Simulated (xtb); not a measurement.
C5H7F, SMILES C[C@@H]1C=C[C@@H]1F. All values are semi-empirical tight-binding results from xtb (GFN2-xTB unless named), good for trends rather than for accurate numbers. Coordinates come from a GFN2-xTB optimisation. The structure was generated by enumeration; whether it is a known compound was not checked.

Optimised geometry:

```xyz
13

C      1.7848    -0.1969    -0.3053
C      0.4728     0.5166    -0.5822
C     -0.0480     1.3962     0.5291
C     -1.1142     0.6432     0.7817
C     -0.8136    -0.3287    -0.3274
F     -0.5986    -1.6317     0.0477
H      1.9686    -0.9536    -1.0644
H      1.7493    -0.6845     0.6658
H      2.6061     0.5162    -0.3123
H      0.4955     0.9895    -1.5676
H      0.3359     2.3112     0.9407
H     -1.9249     0.6822     1.4841
H     -1.5344    -0.3582    -1.1509
```

| Property | Result |
|---|---|
| orbital gap | 5.07 eV |
| dipole moment | 2.20 D |
| zero-point energy | 65.9 kcal/mol |
| G − E(el) at 298.15 K (modified RRHO) | 47.5 kcal/mol |
| static polarisability (D4 model) | 57.6 bohr³ |
| solvation energy, GFN2-xTB/ALPB(water) | -2.0 kcal/mol |
| solvation energy, GFN2-xTB/ALPB(ch2cl2) | -4.6 kcal/mol |

Computed IR lines (harmonic; lines under 4 % of the strongest left out, lines within 3 cm⁻¹ merged):
ν (cm⁻¹): 224 (w), 425 (w), 566 (w), 799 (w), 833 (w), 871 (m), 927 (w), 994 (m), 1023 (m), 1040 (w), 1076 (m), 1117 (m), 1186 (m), 1197 (w), 1293 (s), 1486 (w), 1492 (w), 2922 (s), 2942 (vs), 3034 (s), 3039 (m), 3048 (m), 3125 (m), 3146 (s) (against the strongest line: vs over 80 %, s over 45 %, m over 15 %, w over 4 %, vw less)

Computed atomic charges and the Wiberg bond orders between heavy atoms:
charges (e) C1 -0.10, C2 -0.02, C3 -0.03, C4 -0.05, C5 0.14, F6 -0.25, H7 0.05, H8 0.05, H9 0.04, H10 0.04, H11 0.04, H12 0.05, H13 0.04. Bond orders C1–C2 1.01, C2–C3 1.01, C3–C4 1.92, C2–C5 0.96, C4–C5 1.00, C5–F6 0.93.
